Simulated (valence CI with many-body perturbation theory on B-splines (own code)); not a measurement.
**Np V: key properties**

Level of theory: relativistic CI+MBPT: three valence electrons over a frozen Dirac-Fock core [Rn], radial functions for each j: 8 s, 8 p, 9 d, 9 f, 6 g, 3 h, 2 i, with the one-electron correlation potential Σ1, the two-electron term Σ2, the three-electron term Σ3, Breit, model QED; the open f shell's mean field enters the energy denominators; selected CI, second order for the rest, scaled by the run's own slope (own B-spline code, finite nucleus).

Against measured spectra of neutral and singly charged lanthanides and actinides this method errs by a few hundred cm⁻¹ within a configuration and by up to about 5,000 between configurations. No measured spectrum was set against this ion. As an estimate, terms of the open shell hold to a few per cent of their energy, and close levels can change places. Core correlation moves these levels by up to 41000 cm⁻¹, and in measured spectra 5 to 20 % of such shifts remained as error; rates that hang on mixing are uncertain with them.

Names give the largest LS component (configuration and term), which can be under half, so a name can repeat, a term be missing and a line seem to break the LS rules; names also repeat where a configuration has a term twice.

Rates and lifetimes use the calculated energies. Strong lines usually hold to 10 to 20 %, long lifetimes can be off by a factor of two.

What is the ground level?

5f3 4I°_9/2, composition 82 % 5f3 4I° + 16 % 5f3 2H°, g = 0.762.

How is the term 4I° of the ground level split?

J = 9/2 at 0.0, J = 11/2 at 5971, J = 13/2 at 11099, J = 15/2 at 15547 cm⁻¹.

What is the ionisation energy?

50.033 eV; NIST lists 48 ± 1.9 eV (theoretical).

Among levels below 90678 cm⁻¹, which E1 lines absorb most strongly from the ground level?

to 5f2 6d 4H_7/2 at 124.9 nm, f = 0.0601; to 5f2 6d 4I_9/2 at 137.3 nm, f = 0.0407; to 5f2 6d 4G_7/2 at 123.2 nm, f = 0.0245.

Name the longest-lived excited levels whose lifetime is computed, and their main decay.

5f3 4F°_7/2 at 15358 cm⁻¹ lives 824 ms, mostly by M1 to 5f3 4I°_9/2; 5f3 4G°_5/2 at 15353 cm⁻¹ lives 722 ms, mostly by M1 to 5f3 4F°_3/2; 5f3 4F°_5/2 at 13235 cm⁻¹ lives 604 ms, mostly by M1 to 5f3 4F°_3/2. The lifetime of 5f3 4F°_3/2 is too uncertain to give, and may be longer.

Timing: the calculation behind this took 5.2 min of wall time on one thread of Intel Xeon at 2.3 GHz. The host was shared with other jobs.
